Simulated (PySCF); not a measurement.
C10H7N3, SMILES C12=NC=NC3=CC=CC(=CC=C1)N32. Heavy atoms are numbered as in [CH:1]1=[CH:12][C:11]2=[N:10][CH:9]=[N:8][C:7]3=[CH:6][CH:5]=[CH:4][C:3](=[CH:2]1)[N:13]32. Hydrogens are named by the atom that carries them.

Geometry: PBE0-D3(BJ)/def2-SVP.

These are PySCF with ωB97X/def2-SVP values and carry that method's errors.

ESP charges are fitted to the potential on shells at 1.4 to 2.0 van der Waals radii. Atomic charges (e), one atom of each kind:

```json
[
 {"atom": "C1 (CH)", "meta-Löwdin": "-0.03", "Mulliken": "0.10", "ESP fit": "0.21", "IAO": "…", "Löwdin": "0.04"},
 {"atom": "C2 (CH)", "meta-Löwdin": "-0.19", "Mulliken": "-0.10", "ESP fit": "-0.62", "IAO": "-0.23", "Löwdin": "-0.10"},
 {"atom": "C3", "meta-Löwdin": "0.14", "Mulliken": "0.17", "ESP fit": "0.69", "IAO": "0.15", "Löwdin": "0.08"},
 {"atom": "C6 (CH)", "meta-Löwdin": "-0.20", "Mulliken": "-0.09", "ESP fit": "-0.74", "IAO": "…", "Löwdin": "-0.11"},
 {"atom": "C7", "meta-Löwdin": "0.24", "Mulliken": "0.14", "ESP fit": "1.04", "IAO": "…", "Löwdin": "0.10"},
 {"atom": "N8", "meta-Löwdin": "-0.37", "Mulliken": "-0.18", "ESP fit": "-0.91", "IAO": "…", "Löwdin": "-0.19"},
 {"atom": "C9 (CH)", "meta-Löwdin": "0.17", "Mulliken": "0.12", "ESP fit": "0.72", "IAO": "0.17", "Löwdin": "0.09"},
 {"atom": "N13", "meta-Löwdin": "-0.01", "Mulliken": "-0.22", "ESP fit": "-0.60", "IAO": "-0.04", "Löwdin": "0.09"},
 {"atom": "H on C1", "meta-Löwdin": "0.12", "Mulliken": "0.03", "ESP fit": "0.13", "IAO": "…", "Löwdin": "0.04"},
 {"atom": "H on C2", "meta-Löwdin": "0.11", "Mulliken": "0.01", "ESP fit": "0.22", "IAO": "0.15", "Löwdin": "0.04"},
 {"atom": "H on C6", "meta-Löwdin": "0.13", "Mulliken": "0.02", "ESP fit": "0.25", "IAO": "0.17", "Löwdin": "0.04"},
 {"atom": "H on C9", "meta-Löwdin": "0.11", "Mulliken": "0.04", "ESP fit": "0.04", "IAO": "…", "Löwdin": "0.03"}
]
```

Complete the blanks. (The exact figures need the calculation; the answer reports its results.)


- C1 (CH), IAO: -0.07
- C6 (CH), IAO: -0.24
- C7, IAO: 0.26
- N8, IAO: -0.40
- H on C1, IAO: 0.16
- H on C9, IAO: 0.15

Computed Mayer and Wiberg (Löwdin basis) orders of the bonds:
| bond | Mayer | Wiberg |
|---|---|---|
| C1–C2 | 1.44 | 1.51 |
| C2–C3 | 1.29 | 1.32 |
| C3–C4 | 1.29 | 1.32 |
| C4–C5 | 1.44 | 1.51 |
| C5–C6 | 1.33 | 1.42 |
| C6–C7 | 1.40 | 1.40 |
| C7–N8 | 1.44 | 1.45 |
| N8–C9 | 1.50 | 1.63 |
| C9–N10 | 1.50 | 1.63 |
| N10–C11 | 1.44 | 1.45 |
| C1–C12 | 1.33 | 1.42 |
| C11–C12 | 1.40 | 1.40 |
| C3–N13 | 1.13 | 1.22 |
| C7–N13 | 1.07 | 1.18 |
| C11–N13 | 1.07 | 1.18 |
